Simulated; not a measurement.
Reactions of `C#C[SiH2][Te]C`.

Isolated molecules relaxed with PBE0-D4/def2-TZVP; ΔE leaves out vibrations. CCSD(T)/CBS adds triple-zeta CCSD(T) − MP2 to the extrapolated MP2 energy (def2 sets, frozen cores). This one scheme is used for every species. Functionals use def2-TZVPP. B3LYP here is the variant with VWN-RPA as its local correlation; programs differ in this. Elements past krypton have def2 core potentials. For Ge, Te outer-core shells are correlated without core-valence functions, which leaves a few kJ/mol of doubt a bond. Scalar relativity is left out up to krypton. Each species was taken in one conformer, which may not be the lowest.

```json
{"reaction": "`C#C[SiH2][Te]C` + `[NH2][GeH3]` → `C[Te][GeH3]` + `C#C[SiH2]N`", "CCSD(T)/CBS(def2) (kcal/mol)": "-13.6"}
{"reaction": "`C#C[SiH2][Te]C` + `N[SiH](O)F` → `C#C[SiH2]O` + `C[Te][SiH](N)F`", "CCSD(T)/CBS(def2) (kcal/mol)": "?"}
{"reaction": "`C#C[SiH2][Te]C` + `[NH2][AlH][SiH3]` → `C[Te][AlH][SiH3]` + `C#C[SiH2]N`", "CCSD(T)/CBS(def2) (kcal/mol)": "-4.1"}
{"reaction": "`C#C[SiH2][Te]C` + `O[SiH2]F` → `C[Te][SiH](O)F` + `C#C[SiH3]`", "CCSD(T)/CBS(def2) (kcal/mol)": "1.7"}
{"reaction": "`C#C[SiH2][Te]C` + trifluoromethane → `C[Te]C(F)(F)F` + `C#C[SiH3]`", "CCSD(T)/CBS(def2) (kcal/mol)": "27.6"}
{"reaction": "`C#C[SiH2][Te]C` + `BN` → `C#C[SiH2]N` + `B[Te]C`", "CCSD(T)/CBS(def2) (kcal/mol)": "16.7"}
{"reaction": "`C#C[SiH2][Te]C` + `C#CC(F)(F)F` → `C[Te]C(F)(F)F` + `C#C[SiH2]C#C`", "CCSD(T)/CBS(def2) (kcal/mol)": "7.5"}
{"reaction": "`C#C[SiH2][Te]C` + `C[CH2][GeH3]` → `C#C[SiH2][GeH3]` + `CC[Te]C`", "CCSD(T)/CBS(def2) (kcal/mol)": "?"}
{"reaction": "`C#C[SiH2][Te]C` + `C=CF` → `C[Te]/C=C/F` + `C#C[SiH3]`", "CCSD(T)/CBS(def2) (kcal/mol)": "?"}
{"reaction": "`C#C[SiH2][Te]C` + disilane → `C[Te][SiH2][SiH3]` + `C#C[SiH3]`", "CCSD(T)/CBS(def2) (kcal/mol)": "-0.8"}
```

Fill in the missing values. (Estimate.)

The calculation gave: `C#C[SiH2][Te]C` + `N[SiH](O)F` → `C#C[SiH2]O` + `C[Te][SiH](N)F`: +7.8 kcal/mol; `C#C[SiH2][Te]C` + `C[CH2][GeH3]` → `C#C[SiH2][GeH3]` + `CC[Te]C`: +13.7 kcal/mol; `C#C[SiH2][Te]C` + `C=CF` → `C[Te]/C=C/F` + `C#C[SiH3]`: +21.2 kcal/mol.

Largest T1 diagnostic: 0.015, for `B[Te]C`.

Wall times of runs on species here (5 to 12 atoms): PBE0-D4/def2-TZVPP single point (25 runs), 0.65 to 6 s each on 2 to 4 threads; PBE0-D4/def2-TZVP relaxation (25 runs), 3.3 s to 2.4 min each on 2 to 4 threads, plus one NVIDIA H100 GPU for one of the runs; CCSD(T)/def2-TZVPP single point (25 runs), 2.1 s to 7.2 min each on 2 to 4 threads, plus one NVIDIA H100 GPU for 2 of the runs; PBE0-D4/def2-TZVP vibrational analysis (19 runs), 9 s to 4.6 min each on 2 to 4 threads. They ran on various AMD EPYC, Arm Neoverse and Intel Xeon processors (where recorded). Some hosts and some GPUs were shared with other jobs. The program was a development build.
